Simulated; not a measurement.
Relaxation of Au(CO)(SH) (CHAuOS) with RKS PBE-D4/def2-TZVP.

```sh
$ dft run in.yaml --threads 4 --pin off --events-out ev --progress --plain --max-ram 3916MiB
```

```yaml
crystal:
  periodic: [false, false, false]
  atoms:
    - {symbol: Au, position_ang: [0.391480, 0.224510, -0.033990]}
    - {symbol: C, position_ang: [0.282420, 0.234090, 1.834440]}
    - {symbol: O, position_ang: [-0.128570, 0.030110, 2.872730]}
    - {symbol: S, position_ang: [0.300250, 0.074180, -2.274640]}
    - {symbol: H, position_ang: [-0.845580, -0.562880, -2.398540]}
basis:
  gaussian: {orbitals: def2-TZVP}
hamiltonian: {xc: pbe, dispersion: d4}
scf: {lower_state_search: "off"}
output: {orbitals: {seedname: orbitals}}
relax: {f_tol: 0.02, max_steps: 100}
```

Hardware: 4 threads of Arm Neoverse V2 on a shared host. Wall time 9 s.

Positions (Å) and forces (eV/Å) at steps 1, 2, 3, 4, 5, 6, 7, 9 of 9:

```xyz
5
step=1 energy=-17625.6858 eV
Au    0.391    0.225   -0.034    0.188    0.091   -0.621
C     0.282    0.234    1.834   -0.053   -0.053   -0.506
O    -0.129    0.030    2.873   -0.204   -0.059    1.526
S     0.300    0.074   -2.275    0.982    0.524   -0.424
H    -0.846   -0.563   -2.399   -0.914   -0.503    0.025
5
step=2 energy=-17625.7508 eV
Au    0.385    0.219   -0.081    0.348    0.176   -0.192
C     0.252    0.213    1.817   -0.551   -0.296    0.241
O    -0.132    0.031    2.884    0.333    0.189    0.000
S     0.339    0.095   -2.351   -0.046   -0.013    0.171
H    -0.845   -0.558   -2.268   -0.084   -0.056   -0.219
5
step=3 energy=-17625.7687 eV
Au    0.397    0.224   -0.049   -0.129   -0.036   -0.125
C     0.244    0.217    1.860   -0.316   -0.235    0.340
O    -0.099    0.048    2.946    0.305    0.196   -0.387
S     0.331    0.090   -2.325   -0.370   -0.212    0.013
H    -0.873   -0.579   -2.431    0.510    0.287    0.159
5
step=4 energy=-17625.7899 eV
Au    0.371    0.211   -0.061    0.004   -0.024   -0.014
C     0.234    0.202    1.850   -0.333   -0.154    0.233
O    -0.085    0.062    2.946    0.276    0.137   -0.283
S     0.336    0.094   -2.332   -0.129   -0.061    0.034
H    -0.855   -0.569   -2.403    0.182    0.103    0.030
5
step=5 energy=-17625.8142 eV
Au    0.266    0.148   -0.046   -0.021   -0.006    0.047
C     0.180    0.174    1.875   -0.201   -0.101    0.572
O     0.025    0.127    3.016    0.179    0.076   -0.793
S     0.348    0.104   -2.323    0.073    0.044    0.099
H    -0.819   -0.553   -2.523   -0.030   -0.014    0.076
5
step=6 energy=-17625.8103 eV rejected
Au    0.280    0.157   -0.053   -0.302   -0.185   -0.064
C     0.129    0.142    1.843    0.316    0.181   -0.282
O     0.048    0.140    2.982   -0.146   -0.068    0.518
S     0.359    0.111   -2.311    0.113    0.059   -0.215
H    -0.817   -0.550   -2.461    0.019    0.012    0.044
5
step=7 energy=-17625.8238 eV
Au    0.243    0.135   -0.042    0.004   -0.007   -0.265
C     0.154    0.158    1.860   -0.044   -0.019    0.201
O     0.051    0.143    3.002    0.033    0.016   -0.094
S     0.361    0.112   -2.321    0.032    0.023    0.148
H    -0.810   -0.547   -2.499   -0.025   -0.013    0.011
5
step=9 energy=-17625.8259 eV
Au    0.223    0.122   -0.048   -0.002   -0.001   -0.001
C     0.140    0.149    1.862    0.001    0.000   -0.004
O     0.073    0.156    3.006    0.000    0.000    0.002
S     0.367    0.116   -2.314   -0.001   -0.001    0.000
H    -0.803   -0.544   -2.507    0.003    0.002    0.003
```

In the def2 sets Au takes a core potential; there is no spin–orbit coupling. The relaxation made no stability test and no search for a lower SCF solution.
